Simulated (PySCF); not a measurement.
difluoro(silyloxy)silane (F₂H₄OSi₂), SMILES F[SiH](F)O[SiH3]. Heavy atoms are numbered as in [SiH3:1][O:2][SiH:3]([F:4])[F:5]. Hydrogens are named by the atom that carries them.

Geometry optimised at B3LYP-D3(BJ)/def2-SVP. The geometry has at least one imaginary mode, so it is a saddle point at that level. The values are those of a single conformer.

All values below come from PBE/def2-TZVP (PySCF).

ESP charges are fitted to the potential on shells at 1.4 to 2.0 van der Waals radii. Atomic charges (e), one atom of each kind:

```tsv
atom	IAO	ESP fit	Löwdin	Mulliken	meta-Löwdin
Si1 (SiH3)	0.83	0.37	?	0.26	0.70
O2	-0.85	-0.35	0.03	-0.29	-0.79
Si3 (SiH)	1.57	0.74	?	0.67	1.43
F4	-0.51	-0.25	0.03	-0.27	-0.48
H on Si1	-0.12	-0.05	-0.04	-0.02	-0.09
H on Si3	-0.16	-0.08	?	-0.03	-0.11
```

Task: Fill in the missing entries. (Estimate from the structure and the level; the computed values follow.)

Result: 
- Si1 (SiH3), Löwdin: 0.17
- Si3 (SiH), Löwdin: -0.11
- H on Si3, Löwdin: -0.04

Computed Mayer and Wiberg (Löwdin basis) orders of the bonds:
```json
[
 {"bond": "Si1–O2", "Mayer": "1.12", "Wiberg": "1.54"},
 {"bond": "O2–Si3", "Mayer": "1.25", "Wiberg": "1.67"},
 {"bond": "Si3–F4", "Mayer": "1.17", "Wiberg": "1.75"},
 {"bond": "Si3–F5", "Mayer": "1.17", "Wiberg": "1.75"}
]
```
